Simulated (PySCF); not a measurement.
Isomers of C7H11FO2, mass 146.074 u with the commonest isotopes. Method used: PBE0/pcSseg-1 in PySCF (dipole) on a GFN2-xTB geometry, gas phase. One conformer each, none proved a minimum here; rigid rotors.

Question: Order these by rotational constant A, largest first.
A. `[CH3:1][CH2:2][C@@H:3]([F:4])[C:5](=[O:6])[O:7][CH:8]1[CH2:9][CH2:10]1` with C1–C2–C3–F4 -64°, C2–C3–C5–O6 69°, C3–C5–O7–C8 179°, C5–O7–C8–C9 147°
B. `[CH3:1][CH2:2][O:3][C:4]1=[CH:5][CH2:6][CH2:7][C@@H:8]([F:9])[O:10]1` with C1–C2–O3–C4 179°, C2–O3–C4–C5 -179°, C4–C5–C6–C7 -19°, C5–C6–C7–C8 48°, C6–C7–C8–F9 -178°, C7–C8–O10–C4 39°
C. `[CH2:1]=[CH:2][CH2:3][C@:4]([CH3:5])([O:6][CH3:7])[C:8](=[O:9])[F:10]` with C1–C2–C3–C4 120°, C2–C3–C4–C5 -173°, C3–C4–O6–C7 177°, C3–C4–C8–O9 114°
D. `[CH3:1][O:2]/[CH:3]=[C:4](/[C:5](=[O:6])[F:7])[CH:8]([CH3:9])[CH3:10]` with C1–O2–C3–C4 177°, C3–C4–C5–O6 177°, C3–C4–C8–C9 122°
E. `[CH3:1][O:2][C@@H:3]1[CH2:4][C@H:5]([F:6])[CH2:7][C@@H:8]2[O:9][C@H:10]12` with C1–O2–C3–C4 -170°, O2–C3–C4–C5 -179°, C3–C4–C5–F6 -171°, C4–C5–C7–C8 -45°, C5–C7–C8–O9 80°
F. `[CH3:1][O:2][C:3]1([C:4](=[O:5])[F:6])[CH2:7][CH2:8][CH2:9][CH2:10]1` with C1–O2–C3–C4 62°, O2–C3–C4–O5 7°, O2–C3–C7–C8 -131°, C3–C7–C8–C9 35°, C7–C8–C9–C10 -43°, C8–C9–C10–C3 34°
G. `[CH3:1][CH2:2][C@@:3]1([O:4][CH3:5])[CH2:6][C@H:7]1[C:8](=[O:9])[F:10]` with C1–C2–C3–O4 58°, C2–C3–O4–C5 73°, C6–C7–C8–O9 21°

Answer: B (2390 MHz), A (2267 MHz), E (2214 MHz), G (2133 MHz), F (1777 MHz), C (1646 MHz), D (1575 MHz).

Question: Order these by dipole moment, largest first.
A. `[CH3:1][CH2:2][O:3][C:4]1=[CH:5][CH2:6][CH2:7][C@@H:8]([F:9])[O:10]1` with C1–C2–O3–C4 179°, C2–O3–C4–C5 -179°, C4–C5–C6–C7 -19°, C5–C6–C7–C8 48°, C6–C7–C8–F9 -178°, C7–C8–O10–C4 39°
B. `[CH3:1][O:2][C@@H:3]1[CH2:4][CH2:5][CH2:6][C@@H:7]1[C:8](=[O:9])[F:10]` with C1–O2–C3–C4 -83°, C6–C7–C8–O9 -6°, O2–C3–C4–C5 -80°, C3–C4–C5–C6 -43°, C4–C5–C6–C7 33°, C5–C6–C7–C8 108°
C. `[CH3:1][CH2:2][C@@:3]1([O:4][CH3:5])[CH2:6][C@H:7]1[C:8](=[O:9])[F:10]` with C1–C2–C3–O4 58°, C2–C3–O4–C5 73°, C6–C7–C8–O9 21°
D. `[CH2:1]=[CH:2][CH2:3][C@:4]([CH3:5])([O:6][CH3:7])[C:8](=[O:9])[F:10]` with C1–C2–C3–C4 120°, C2–C3–C4–C5 -173°, C3–C4–O6–C7 177°, C3–C4–C8–O9 114°
E. `[CH3:1][CH2:2][C@@H:3]([F:4])[C:5](=[O:6])[O:7][CH:8]1[CH2:9][CH2:10]1` with C1–C2–C3–F4 -64°, C2–C3–C5–O6 69°, C3–C5–O7–C8 179°, C5–O7–C8–C9 147°
F. `[CH3:1][O:2][C@@H:3]1[CH2:4][C@H:5]([F:6])[CH2:7][C@@H:8]2[O:9][C@H:10]12` with C1–O2–C3–C4 -170°, O2–C3–C4–C5 -179°, C3–C4–C5–F6 -171°, C4–C5–C7–C8 -45°, C5–C7–C8–O9 80°
G. `[CH3:1][O:2]/[CH:3]=[C:4](/[C:5](=[O:6])[F:7])[CH:8]([CH3:9])[CH3:10]` with C1–O2–C3–C4 177°, C3–C4–C5–O6 177°, C3–C4–C8–C9 122°

Answer: G (5.34 D), B (4.23 D), C (3.96 D), F (3.43 D), D (2.75 D), E (1.07 D), A (0.69 D).

Question: Order these by radius of gyration √(Σ m r²/M), smallest first.
A. `[CH3:1][CH2:2][C@@H:3]([F:4])[C:5](=[O:6])[O:7][CH:8]1[CH2:9][CH2:10]1` with C1–C2–C3–F4 -64°, C2–C3–C5–O6 69°, C3–C5–O7–C8 179°, C5–O7–C8–C9 147°
B. `[CH3:1][CH2:2][O:3][C:4]1=[CH:5][CH2:6][CH2:7][C@@H:8]([F:9])[O:10]1` with C1–C2–O3–C4 179°, C2–O3–C4–C5 -179°, C4–C5–C6–C7 -19°, C5–C6–C7–C8 48°, C6–C7–C8–F9 -178°, C7–C8–O10–C4 39°
C. `[CH3:1][O:2][C:3]1([C:4](=[O:5])[F:6])[CH2:7][CH2:8][CH2:9][CH2:10]1` with C1–O2–C3–C4 62°, O2–C3–C4–O5 7°, O2–C3–C7–C8 -131°, C3–C7–C8–C9 35°, C7–C8–C9–C10 -43°, C8–C9–C10–C3 34°
D. `[CH2:1]=[CH:2][CH2:3][C@:4]([CH3:5])([O:6][CH3:7])[C:8](=[O:9])[F:10]` with C1–C2–C3–C4 120°, C2–C3–C4–C5 -173°, C3–C4–O6–C7 177°, C3–C4–C8–O9 114°
E. `[CH3:1][CH2:2][C@@:3]1([O:4][CH3:5])[CH2:6][C@H:7]1[C:8](=[O:9])[F:10]` with C1–C2–C3–O4 58°, C2–C3–O4–C5 73°, C6–C7–C8–O9 21°

Answer: C (2.032 Å), D (2.086 Å), E (2.211 Å), A (2.297 Å), B (2.353 Å).

```json
{"SMILES": "C=CC[C@](C)(OC)C(=O)F", "point group": "C1", "Ia (u·Å²)": "307.05", "Ib (u·Å²)": "453.02", "Ic (u·Å²)": "511.03", "κ": "-0.61", "μa (D)": "1.40", "μb (D)": "1.08", "μc (D)": "2.10"}
{"SMILES": "CC[C@@H](F)C(=O)OC1CC1", "point group": "C1", "Ia (u·Å²)": "222.93", "Ib (u·Å²)": "653.03", "Ic (u·Å²)": "664.90", "κ": "-0.98", "μa (D)": "0.54", "μb (D)": "0.68", "μc (D)": "0.63"}
{"SMILES": "CCOC1=CCC[C@@H](F)O1", "point group": "C1", "Ia (u·Å²)": "211.45", "Ib (u·Å²)": "610.51", "Ic (u·Å²)": "795.75", "κ": "-0.78", "μa (D)": "0.12", "μb (D)": "0.50", "μc (D)": "0.46"}
{"SMILES": "CO[C@@H]1CCC[C@@H]1C(=O)F", "point group": "C1", "Ia (u·Å²)": "309.76", "Ib (u·Å²)": "376.70", "Ic (u·Å²)": "566.28", "κ": "0.22", "μa (D)": "3.63", "μb (D)": "0.23", "μc (D)": "2.15"}
{"SMILES": "COC1(C(=O)F)CCCC1", "point group": "C1", "Ia (u·Å²)": "284.41", "Ib (u·Å²)": "397.69", "Ic (u·Å²)": "523.97", "κ": "-0.25", "μa (D)": "2.09", "μb (D)": "1.55", "μc (D)": "1.12"}
{"SMILES": "CO/C=C(/C(=O)F)C(C)C", "point group": "–", "Ia (u·Å²)": "320.79", "Ib (u·Å²)": "513.69", "Ic (u·Å²)": "723.67", "κ": "-0.35", "μa (D)": "5.22", "μb (D)": "1.12", "μc (D)": "0.01"}
{"SMILES": "CC[C@@]1(OC)C[C@H]1C(=O)F", "point group": "C1", "Ia (u·Å²)": "236.95", "Ib (u·Å²)": "558.70", "Ic (u·Å²)": "633.01", "κ": "-0.84", "μa (D)": "3.75", "μb (D)": "1.04", "μc (D)": "0.74"}
{"SMILES": "CO[C@@H]1C[C@H](F)C[C@@H]2O[C@@H]21", "point group": "C1", "Ia (u·Å²)": "228.30", "Ib (u·Å²)": "513.00", "Ic (u·Å²)": "679.60", "κ": "-0.67", "μa (D)": "1.27", "μb (D)": "0.93", "μc (D)": "3.04"}
```

Cost: 8 timed runs behind this (PBE0/pcSseg-1 NMR shielding; inputs of 21 atoms) took 40 s to 4.8 min of wall time each (median 48 s), on one thread of various Arm Neoverse processors (where recorded). Some hosts were shared, so the times are rough.
